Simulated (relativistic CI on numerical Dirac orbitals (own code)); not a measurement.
Level scheme of Cf⁸⁰⁺

Computed by Dirac-Coulomb-Breit CI, orbitals from a KLI potential per configuration, a model potential for QED, unscaled Slater integrals (own radial code, finite nucleus).

Configurations in the expansion (outside the closed core [Ne]): 3s²3p⁶, 3s²3p⁵3d, 3s3p⁶3d, 3s²3p⁵4s, 3s²3p⁵4p, 3s²3p⁵4d, 3s²3p⁵4f, 3s3p⁶4s, 3s3p⁶4p, 3p⁶3d4p, 3s3p⁶4d, 3s3p⁶4f, 3s²3p⁵5s, 3s²3p⁵5p, 3s²3p⁵5d, 3s²3p⁵5f, 3s²3p⁵5g, 3s3p⁶5s, 3s²3p⁵6s, 3s3p⁶5p, 3s²3p⁵6p, 3s²3p⁵6d, 3p⁶3d², 3p⁵3d³, 3p⁵3d²4s, 3p⁵3d²4p, 3p⁵3d²4d, 3p⁵3d²4f, 3p⁶3d4s, 3p⁵3d4s², 3p⁵3d4s4p, 3p⁵3d4s4d, 3p⁵3d4s4f. Double excitations out of closed p, d and f shells are left out; levels of such configurations are missing from the list, as are those of other unlisted configurations, and high levels can miss mixing partners. These lack a partner that the ground configuration has and come out too high: 3s²3p⁵5s, 3s²3p⁵5p, 3s²3p⁵5d, 3s²3p⁵5f, 3s²3p⁵5g.

| No. | Configuration | Term | J | E (eV) | % | Next component (%) | jj configuration (%) |
| --- | --- | --- | --- | --- | --- | --- | --- |
| 1 | 3s²3p⁶ | ¹S | 0 | 0.00 | 100 |  | closed (100) |
| 2 | 3s²3p⁵3d | ³P° | 0 | 344.17 | 100 |  | 3p3/2^3 3d3/2 (100) |
| 3 | 3s²3p⁵3d | ³P° | 1 | 362.26 | 60 | 36 ³D° | 3p3/2^3 3d3/2 (99) |
| 4 | 3s²3p⁵3d | ³F° | 3 | 364.29 | 54 | 39 ¹F° | 3p3/2^3 3d3/2 (100) |
| 5 | 3s²3p⁵3d | ³D° | 2 | 371.27 | 53 | 19 ¹D° | 3p3/2^3 3d3/2 (100) |
| 6 | 3s²3p⁵3d | ³F° | 4 | 641.29 | 100 |  | 3p3/2^3 3d5/2 (100) |
| 7 | 3s²3p⁵3d | ¹D° | 2 | 650.11 | 47 | 42 ³P° | 3p3/2^3 3d5/2 (100) |
| 8 | 3s²3p⁵3d | ³D° | 3 | 665.69 | 71 | 27 ¹F° | 3p3/2^3 3d5/2 (100) |
| 9 | 3s²3p⁵3d | ¹P° | 1 | 707.97 | 59 | 25 ³P° | 3p3/2^3 3d5/2 (99) |
| 10 | 3s²3p⁵3d | ³F° | 2 | 1761.40 | 74 | 21 ¹D° | 3p1/2 3p3/2^4 3d3/2 (100) |
| 11 | 3s²3p⁵3d | ³D° | 1 | 1816.11 | 48 | 38 ¹P° | 3p1/2 3p3/2^4 3d3/2 (100) |
| 12 | 3s²3p⁵3d | ³P° | 2 | 2052.18 | 47 | 36 ³D° | 3p1/2 3p3/2^4 3d5/2 (100) |
| 13 | 3s²3p⁵3d | ³F° | 3 | 2059.09 | 44 | 34 ¹F° | 3p1/2 3p3/2^4 3d5/2 (100) |
| 14 | 3s3p⁶3d | ³D | 1 | 2111.97 | 100 |  | 3s 3d3/2 (100) |
| 15 | 3s3p⁶3d | ³D | 2 | 2122.86 | 65 | 35 ¹D | 3s 3d3/2 (100) |
| 16 | 3s3p⁶3d | ³D | 3 | 2398.94 | 100 |  | 3s 3d5/2 (100) |
| 17 | 3s3p⁶3d | ¹D | 2 | 2420.09 | 65 | 35 ³D | 3s 3d5/2 (100) |
| 18 | 3p⁶3d² | ³F | 2 | 4247.58 | 70 | 26 ¹D | 3d3/2^2 (100) |
| 19 | 3p⁶3d² | ³P | 0 | 4285.15 | 64 | 36 ¹S | 3d3/2^2 (100) |
| 20 | 3s²3p⁵4s | ³P° | 2 | 4465.12 | 100 |  | 3p3/2^3 4s (100) |
| 21 | 3s²3p⁵4s | ¹P° | 1 | 4471.08 | 66 | 34 ³P° | 3p3/2^3 4s (100) |
| 22 | 3p⁶3d² | ³F | 3 | 4529.03 | 100 |  | 3d3/2 3d5/2 (100) |
| 23 | 3p⁶3d² | ³P | 2 | 4544.79 | 50 | 26 ¹D | 3d3/2 3d5/2 (100) |
| 24 | 3p⁶3d² | ¹G | 4 | 4548.87 | 77 | 23 ³F | 3d3/2 3d5/2 (100) |
| 25 | 3p⁶3d² | ³P | 1 | 4553.52 | 100 |  | 3d3/2 3d5/2 (100) |
| 26 | 3p⁵3d³ | ³D° | 2 | 4597.70 | 28 | 16 ⁵F° | 3p3/2^3 3d3/2^3 (99) |
| 27 | 3s²3p⁵4p | ³P | 1 | 4598.51 | 50 | 31 ³S | 3p3/2^3 4p1/2 (100) |
| 28 | 3s²3p⁵4p | ³D | 2 | 4600.40 | 50 | 33 ¹D | 3p3/2^3 4p1/2 (100) |
| 29 | 3p⁵3d³ | ³P° | 1 | 4608.41 | 24 | 23 ³D° | 3p3/2^3 3d3/2^3 (98) |
| 30 | 3p⁵3d³ | ³F° | 3 | 4611.73 | 26 | 19 ³G° | 3p3/2^3 3d3/2^3 (100) |
| 31 | 3p⁵3d³ | ³P° | 0 | 4611.92 | 52 | 40 ⁵D° | 3p3/2^3 3d3/2^3 (100) |
| 32 | 3p⁶3d² | ³F | 4 | 4822.09 | 77 | 23 ¹G | 3d5/2^2 (100) |
| 33 | 3p⁶3d² | ¹D | 2 | 4836.62 | 48 | 46 ³P | 3d5/2^2 (100) |
| 34 | 3p⁵3d³ | ⁵F° | 3 | 4864.88 | 38 | 23 ³D° | 3p3/2^3 3d3/2^2 3d5/2 (99) |
| 35 | 3p⁵3d³ | ⁵G° | 4 | 4872.69 | 33 | 23 ³F° | 3p3/2^3 3d3/2^2 3d5/2 (100) |
| 36 | 3p⁶3d² | ¹S | 0 | 4872.77 | 64 | 36 ³P | 3d5/2^2 (100) |
| 37 | 3p⁵3d³ | ³P° | 2 | 4875.65 | 22 | 22 ⁵S° | 3p3/2^3 3d3/2^2 3d5/2 (100) |
| 38 | 3p⁵3d³ | ⁵D° | 2 | 4881.73 | 40 | 24 ³F° | 3p3/2^3 3d3/2^2 3d5/2 (99) |
| 39 | 3p⁵3d³ | ³H° | 6 | 4881.79 | 41 | 27 ³I° | 3p3/2^3 3d3/2^2 3d5/2 (100) |
| 40 | 3p⁵3d³ | ⁵D° | 1 | 4882.95 | 39 | 34 ³D° | 3p3/2^3 3d3/2^2 3d5/2 (100) |
| 41 | 3p⁵3d³ | ³G° | 5 | 4883.40 | 34 | 33 ³H° | 3p3/2^3 3d3/2^2 3d5/2 (99) |
| 42 | 3p⁵3d³ | ³G° | 3 | 4886.10 | 42 | 18 ³F° | 3p3/2^3 3d3/2^2 3d5/2 (99) |
| 43 | 3p⁵3d³ | ⁵D° | 0 | 4886.49 | 41 | 39 ³P° | 3p3/2^3 3d3/2^2 3d5/2 (99) |
| 44 | 3p⁵3d³ | ³F° | 4 | 4886.56 | 26 | 25 ³H° | 3p3/2^3 3d3/2^2 3d5/2 (100) |
| 45 | 3p⁵3d³ | ³G° | 4 | 4895.41 | 37 | 24 ³F° | 3p3/2^3 3d3/2^2 3d5/2 (100) |

Energies count from the lowest computed level; ° marks odd parity. Filled j subshells are mostly left out of the jj labels.

The mean weight of the leading LS term, summed over parents, in these 45 levels is 58 %, and that of the leading jj configuration (from the same eigenvectors) 100 %, so jj coupling describes them better and the LS labels are nominal.

At this charge energies of transitions that change n are usually good to better than 1 %, and those within a shell (Δn = 0) to a few per cent.

LS names give the leading component of a level, which can be under half, so a name can repeat, a term be missing and a line seem to break the LS rules.

The calculation behind this took 4.8 s of wall time on one thread of Intel Xeon Platinum 8488C (Sapphire Rapids). The host was shared with other jobs.
